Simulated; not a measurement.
Series: hydrosilsesquioxane cages (HSiO1.5)n. Isolated molecules, 0 K electronic values unless said otherwise. Each species was relaxed from one start; no search for lower structures was made at this level.

The vertical ionisation energy (Delta-SCF) from two functionals at the same geometries (PBE-D3(BJ)/def2-SVP), both: PBE-D3(BJ)/def2-SVP and PBE0-D3(BJ)/def2-SVP.

```
species                             PBE0-D3(BJ)/def2-SVP (eV)
----------------------------------  -------------------------
(HSiO1.5)4 cage, tetrahedron                            11.37
(HSiO1.5)6 cage, 3-membered prism                       11.09
(HSiO1.5)8 cage, 4-membered prism                       10.36
(HSiO1.5)10 cage, 5-membered prism                      10.33
(HSiO1.5)12 cage, 6-membered prism                      10.20
```

Q: What does PBE-D3(BJ)/def2-SVP give for each?

A: 
- (HSiO1.5)4 cage, tetrahedron: 10.48
- (HSiO1.5)6 cage, 3-membered prism: 10.07
- (HSiO1.5)8 cage, 4-membered prism: 9.25
- (HSiO1.5)10 cage, 5-membered prism: 9.19
- (HSiO1.5)12 cage, 6-membered prism: 8.99
Over these rows, drawn at random from the members with no instability flagged (it was tested for open shells, ions and some series alone), PBE minus PBE0-D3(BJ): mean -1.07 eV, from -1.20 eV to -0.89 eV.
